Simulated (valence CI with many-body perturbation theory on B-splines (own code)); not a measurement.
Ra²⁵⁺: magnetic and hyperfine properties of the levels

Computed by valence CI with perturbative core correlation (CI+MBPT): three valence electrons over a frozen Dirac-Fock core [Kr] 4d10 4f14, radial functions for each j: 11 s, 11 p, 9 d, 7 f, 5 g, 2 h, 1 i, with the one-electron correlation potential Σ1, the two-electron term Σ2, the three-electron term Σ3, Breit, model QED; selected CI, second order for the rest (own B-spline code, finite nucleus).

No measured levels were compared; by estimate levels hold to about 250 cm⁻¹ or 0.2 % of their energy and the worst to 1 %, as in measured heavy ions of charge 2 to 7. The list stops below the first excitations out of the core.

A/g_I is the dipole constant over the nuclear g factor μ/I (μ in nuclear magnetons, uniformly magnetised nucleus), B/Q the quadrupole constant per barn. Both hold the static response of the core; the bare values leave it out. Large factors of s and p1/2 electrons are usually good to 5 to 10 %; those of open d and f shells near neutrality can be off by tens of per cent, and small factors of p3/2, d and f electrons come from cancelling terms and can be off by a factor of two or in sign, in half-filled shells by more. B is blank for J = 1/2, where it vanishes, and for nearly pure S terms. Energies count from the lowest level.

Levels are named by their leading jj configuration (3d3/2^4 stands for four electrons in 3d with j = 3/2), which in mixed levels can hold well under half, so a name can repeat and another be missing. Letters in brackets count levels of one name in rising energy.

```csv
Level,E (cm⁻¹),g,A/g_I (MHz),A/g_I bare,B/Q (MHz/b),B/Q bare
(5s^2 5p1/2) J=1/2,0,0.663,300000,287000,,
(5s^2 5p3/2) J=3/2,416990,1.332,23900,21800,52200,49200
(5s 5p1/2^2) J=1/2,470520,2.196,903000,863000,,
(5s 5p1/2 5p3/2) J=3/2 [a],829830,1.660,206000,196000,42800,40300
(5s 5p1/2 5p3/2) J=5/2,867430,1.363,258000,246000,33500,31500
(5s 5p1/2 5p3/2) J=3/2 [b],917440,0.984,-2450,-3020,36100,34100
(5s 5p1/2 5p3/2) J=1/2,925620,1.234,-332000,-319000,,
```

Run time: the calculation behind this took 45 s of wall time on one thread of AMD EPYC 9R45 (Zen 5). The host was shared with other jobs.
